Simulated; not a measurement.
The same group exchange along the group O, S, Se.

Isolated molecules relaxed with PBE0-D4/def2-TZVP; ΔE leaves out vibrations. CCSD(T)/CBS adds triple-zeta CCSD(T) − MP2 to the extrapolated MP2 energy (def2 sets, frozen cores). This one scheme is used for every species. Functionals use def2-TZVPP. For Se outer-core shells are correlated without core-valence functions, which leaves a few kJ/mol of doubt a bond. Scalar relativity is left out up to krypton. Each species was taken in one conformer, which may not be the lowest.

```tsv
reaction	MP2/CBS(def2) (kJ/mol)	r2SCAN-D4 (kJ/mol)	ωB97M-V (kJ/mol)	B2PLYP (kJ/mol)	CCSD(T)/CBS(def2) (kJ/mol)
`NBO` + `CBC` → `CB(C)BN` + H₂O	144	147	149	152	141
`NBS` + `CBC` → `CB(C)BN` + H₂S	101	98	96	98	94
`NB[SeH]` + `CBC` → `CB(C)BN` + H₂Se	100	91	89	92	91
```

Largest T1 diagnostic: 0.012, for `NBS`.

Wall-clock times of runs on species here: PBE0-D4/def2-TZVP vibrational analysis (7 runs), 0.8 to 88 s each. They ran on 2 threads of AMD EPYC 7R13 or Arm Neoverse V1 (where recorded). Some shared hosts; development build.
